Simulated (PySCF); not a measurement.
**Removing the step error of a finite difference**

System: CH₇BOSi (SMILES COB[SiH3]), singlet, geometry from GFN2-xTB, atoms displaced at random by about 0.03 Å a coordinate. Level: HF/6-31G, gradient (PySCF). Sums are taken with unrounded values, so a last digit can differ.

Central differences of the energy along x of atom 10 gave a gradient component of 0.002963 Eh/bohr at step 0.05 and 0.000588 Eh/bohr at step 0.2 (atomic units).

Task: Extrapolate to zero step.

Result: The leading error of a symmetric difference goes as h², so A(h) = A0 + c h². Then c = (0.000588 - (0.002963))/(0.2² - 0.05²) = -0.0633 (atomic units) and A0 = 0.002963 - c × 0.05² = 0.003122 Eh/bohr. The analytic value from the same program and level is 0.003120 Eh/bohr: the smaller step missed it by -0.000157, the extrapolation by 0.000001.
